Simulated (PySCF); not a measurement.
Cartesian coordinates in Å; atom numbers follow the order of the lines, from 1:
```xyz
16

Ru   -0.126   -0.110   -0.708
C    -1.092    0.143    1.307
C    -0.113    1.172    1.085
C     1.160    0.548    0.957
C     0.978   -0.870    1.100
C    -0.407   -1.101    1.311
H    -2.161    0.287    1.453
H    -0.304    2.243    1.049
H     2.109    1.060    0.807
H     1.756   -1.630    1.060
H    -0.879   -2.080    1.381
C     1.199   -0.160   -2.020
O     2.038   -0.186   -2.797
C    -1.189    0.982   -1.782
O    -1.853    1.666   -2.413
Cl   -1.152   -1.999   -1.723
```

Geometry: PBE0-D3(BJ)/def2-SVP; GIAO shifts from PySCF 2.14, gas phase, scalar relativity only through the core potential, averaged over equivalent atoms.

At B3LYP/pcSseg-1 (def2-TZVP on Ru) (242 basis functions, 3 min wall time (2.7 min CPU) on 1 thread of an Intel Xeon, shared host):
```csv
atoms,δ (ppm)
C12/C14,223.1
C2/C3/C4/C5/C6,92.8
H7/H8/H9/H10/H11,4.94
O13/O15,418.2
Cl16,-560.8
```

References, each an isolated molecule treated in the same way: ¹³C (179.24 ppm) and ¹H (31.38 ppm) vs TMS; H2O for ¹⁷O (334.04 ppm); HCl for ³⁵Cl (930.46 ppm).

Problem. Predict the values at PBE0/pcSseg-1 (def2-TZVP on Ru) on the same geometry.

Solution. 
```
           atoms  δ at PBE0/pcSseg-1 (def2-TZVP on Ru)  change
         C12/C14                                 223.3    +0.2
  C2/C3/C4/C5/C6                                  91.9    -0.9
H7/H8/H9/H10/H11                                  5.01   +0.07
         O13/O15                                 417.4    -0.8
            Cl16                                -570.7    -9.9
```

Scale: ¹³C (184.41 ppm), ¹H (31.27 ppm) against TMS; ¹⁷O (334.56 ppm) vs H2O; HCl for ³⁵Cl (943.27 ppm) (reference shieldings calculated alike).

The largest change is at Cl16 (chlorine bonded to Ru). Cost: 242 basis functions, 4 min wall time on 1 thread of an Intel Xeon, shared host.

Ru is described by an effective core potential, so it has no shielding of its own here; spin–orbit effects on the atoms bonded to it, which can be large, are absent, and the values of these neighbours are rough. The averaged C atoms aren't alike in the static structure (σ from 58 to 94 ppm); the average presumes fast exchange among these sites. Unscaled 17O shifts of doubly bonded oxygen tend to come out too high, by tens of ppm or more. Experimental scales use liquid or dissolved standards, which lie at an offset from isolated H2O (liquid H2O: subtract about 36 ppm).
